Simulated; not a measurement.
Computed with an electronic-structure code on PBE0-D4/def2-TZVP structures; ΔE is electronic, products minus reactants. CBS: MP2 limit from def2 TZ/QZ plus the TZ coupled-cluster correction, frozen cores. DFT in def2-TZVPP. HSE06 is defined as in plane-wave codes. For Ga outer-core shells are correlated without core-valence functions, which leaves a few kJ/mol of doubt a bond. Scalar relativity is left out up to krypton. One conformer a species, not always the lowest.

`C#[C][GaH][SH]` + `FC(F)(F)[SiH3]` → `[SiH3][GaH][SH]` + `C#CC(F)(F)F`  (formal exchange of groups at a Ga–C bond)

```tsv
level	ΔE (kcal/mol)	difference from CCSD(T)/CBS
BLYP-D4	6.3	-1.7
B97M-V	3.2	-4.8
PBE0-D4	3.8	-4.2
r2SCANh-D4	5.7	-2.3
HSE06-D4	3.8	-4.2
BHLYP-D4	7.2	-0.8
CAM-B3LYP-D4	7.3	-0.7
BLYP	6.3	-1.7
r2SCAN	5.7	-2.3
PBE0	3.9	-4.1
r2SCAN0	5.7	-2.3
RPA@PBE/def2-TZVPP	8.2	0.2
HF/def2-SVP	6.6	-1.4
CCSD(T)/def2-SVP	3.7	-4.3
SCS-MP2/def2-QZVPP	9.5	1.5
CCSD/CBS(def2)	8.1	0.1
CCSD(T)/CBS	8.0	0
```

Largest T1 diagnostic among the species: 0.014.

From BLYP to BHLYP (50 % exact exchange), in def2-TZVPP and without D4, ΔE moves by +1.1 kcal/mol. At CCSD(T), def2-SVP lies −4.3 kcal/mol from the extrapolated value and def2-TZVPP −0.5 kcal/mol.

CCSD(T)/CBS has its own doubt, a few kJ/mol and more with outer-core shells, so smaller differences from it don't rank the levels.

Wall-clock times of runs on species here (7 to 8 atoms): BLYP-D4/def2-TZVPP single point (4 runs), 1 to 2.6 s each; CCSD(T)/def2-SVP single point (4 runs), 2.6 to 4.8 s each; B97M-V/def2-TZVPP single point (4 runs), 4 to 13 s each; PBE0-D4/def2-TZVP vibrational analysis (4 runs), 51 s to 2.4 min each. They ran on 2 to 4 threads of various Arm Neoverse and Intel Xeon processors. The hosts were shared, and the program was a development build.
